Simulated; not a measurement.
Values are calculated unless marked as measured or tabulated.
Species: the bismuth ion Bi0.75+. Configuration: [Hg] 6p(up 2, down 0.25) (fractional occupations, a model configuration). Code: a radial shooting solver on a logarithmic mesh with Libxc functionals. Model: scalar-relativistic Kohn-Sham, PBE, spin-polarised, spherical densities, point nucleus.

Unscreened Slater integrals over Kohn-Sham orbitals (hartree). They are taken over the spin-up orbitals.

F0(6p,6p): 0.31826
F2(6p,6p): 0.17173
F0(6p,6s): 0.35679
G1(6p,6s): 0.21527
F0(6p,5d): 0.39549
F2(6p,5d): 0.11897
G1(6p,5d): 0.045256
G3(6p,5d): 0.038057
F0(6s,6s): 0.42031
F0(6s,5d): 0.49970
G2(6s,5d): 0.10237
F0(5d,5d): 0.73082
F2(5d,5d): 0.38178
F4(5d,5d): 0.25507

Derived for the open shells (J is the average intra-shell exchange parameter used in DFT+U). 6p: J = F2/5 = 0.03435 hartree.

Cost: the run behind this took 0.79 s (wall time) on one thread (processor not recorded).
